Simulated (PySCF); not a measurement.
C₆H₇NO (charge +1 and doublet state).
Bonds: C1–C2, C2–O3 (double), C2–C4, C4–C5 (double), C5–N6, N6–C7, C7–C8, C4–C8. Hydrogens: H9, H10, H11 on C1; H12 on C5; H13 on N6; H14 on C7; H15 on C8.

The species is `CC(=O)C1=CN[CH][CH+]1` [radical] (charge +1).

Theory: UKS B3LYP, pcH-1 on C H N O, non-relativistic, mean-field spin-orbit, GIAO (PySCF). Geometry: GFN2-xTB, one conformer, isolated ion. A GFN2-xTB geometry isn't a minimum of the functional, and hyperfine couplings can be far from their values at a DFT geometry, by a factor of two or more for some ions and for spin on atoms past the first row.

Output of the driver script. The program numbers atoms from 0.

```
UKS, coarse grid
  cycle   1  E = -362.36186050  |g| = 6.28e-01
  cycle   2  E = -359.76464471  |g| = 1.97e+00
  cycle   3  E = -362.46066781  |g| = 3.65e-01
  cycle   4  E = -362.52391715  |g| = 1.70e-01
  cycle   5  E = -362.53201505  |g| = 1.05e-01
  cycle   6  E = -362.53795178  |g| = 2.50e-02
  cycle   7  E = -362.53831236  |g| = 8.86e-03
  cycle   8  E = -362.53837706  |g| = 5.81e-03
  cycle   9  E = -362.53842957  |g| = 3.70e-03
  cycle  10  E = -362.53845159  |g| = 2.45e-03
  cycle  11  E = -362.53846396  |g| = 7.64e-04
  cycle  12  E = -362.53846544  |g| = 4.58e-04
UKS, final grid
  cycle   1  E = -362.53846159  |g| = 6.32e-04
  cycle   2  E = -362.53846114  |g| = 1.37e-03
  cycle   3  E = -362.53846195  |g| = 1.77e-04
  cycle   4  E = -362.53846201  |g| = 1.27e-04
  cycle   5  E = -362.53846216  |g| = 1.19e-04
  cycle   6  E = -362.53846227  |g| = 7.69e-05
  cycle   7  E = -362.53846230  |g| = 7.61e-05
  cycle   8  E = -362.53846211  |g| = 7.15e-05
  cycle   9  E = -362.53846182  |g| = 6.35e-05
  cycle  10  E = -362.53846162  |g| = 5.65e-05
  cycle  11  E = -362.53846163  |g| = 8.97e-05
  cycle  12  E = -362.53846157  |g| = 3.01e-05
  cycle  13  E = -362.53846157  |g| = 1.10e-05
E = -362.53846157 Eh   <S^2> = 0.7622 (exact 0.7500)
g shifts (ppm)      1          2          3
  rmc          -151       -151       -151
  gc             38         -3         30
  oz_so     -153272          3        901
  total     -153385       -151        780
hyperfine (MHz)  atom isotope    a_iso     a_fc   dipolar eigenvalues
    0   13C      -0.33      -0.33     -0.53     -0.06      0.59
    1   13C      -9.55      -9.55     -6.26      2.65      3.61
    2   17O      -4.95      -4.95    -24.72     12.05     12.67
    3   13C       1.13       1.13    -13.98    -12.29     26.28
    4   13C      38.72      38.72    -42.99    -41.31     84.30
    5   14N     -10.67     -10.67     -6.21      3.00      3.20
    6   13C      43.17      43.17    -43.52    -41.67     85.19
    7   13C     -15.18     -15.18     -1.93     -0.59      2.52
    8    1H      -0.57      -0.57     -0.87     -0.59      1.46
    9    1H      -3.86      -3.86     -1.27     -0.86      2.14
   10    1H      -3.99      -3.99     -1.28     -0.86      2.14
   11    1H     -37.37     -37.37    -19.63     -3.15     22.78
   12    1H       3.46       3.46     -3.71      1.53      2.18
   13    1H     -37.39     -37.39    -20.33     -2.55     22.87
   14    1H      -2.70      -2.70     -3.55     -3.33      6.88
```

Problem. Find the weak point of this converged calculation.

Solution. The largest g shift is -0.153, past the limit of 0.03 at which the run flags a species of elements up to argon. The orbital-Zeeman/spin–orbit term is second order, a sum of spin–orbit matrix elements over excitation energies, so it grows and becomes less reliable as an excited state comes close; a shift this large should be checked with a method that treats spin–orbit coupling variationally or among several states. The contact and dipolar couplings don't rest on that expansion, but they belong to the state that the SCF found, and a close-lying state with the spin in another orbital would have other couplings; no stability test was run.

Problem. Where is the spin in this solution (atoms counted from 1)?

Solution. The largest Mulliken spin populations are on C7 (+0.51), C5 (+0.49), C4 (+0.13) and N6 (-0.11). The positive populations add up to 1.22 and the negative ones to -0.22, together 2S = 1. The angles at C7 add up to 360.0°, so it is planar. The unrestricted determinant has ⟨S²⟩ = 0.7622 (exact 0.7500), so spin contamination is small. The SMILES `CC(=O)C1=CN[CH][CH+]1` draws the unpaired electron on C7, whose computed spin population is only +0.51.

Problem. Average a_iso over equivalent nuclei, turn it into first-order splittings with g = 2.0023, and give the multiplets for abundant isotopes (0.05 mT or more).

Solution. 
```csv
nuclei (from 1),isotope,I,position,a_iso (MHz),|a| (mT),splits into
H14,1H,1/2,1 bond from C7,-37.4,1.33,1:1 doublet
H12,1H,1/2,1 bond from C5,-37.4,1.33,1:1 doublet
N6,14N,1,1 bond from C5,-10.7,0.38,1:1:1 triplet
H13,1H,1/2,"2 bonds from C5, on N6 of spin population -0.11",3.5,0.12,1:1 doublet
H9/H10/H11,1H,1/2,4 bonds from C5,-2.8,0.10,1:3:3:1 quartet
H15,1H,1/2,2 bonds from C7,-2.7,0.10,1:1 doublet
```

Nuclei that the bonding pattern makes equivalent are averaged, as if the motion that swaps them (rotation, inversion, ring flip) were fast. Main spin sites, with 60 % or more of the largest population: C5, C7; positions count bonds from the nearest.

Hardware: one thread, Arm Neoverse N1 (aarch64), shared host with 64 logical CPUs at a one-minute load of 50. Cost: 2.1 min wall (grids of density and orbitals included), 1.1 GiB resident at most.
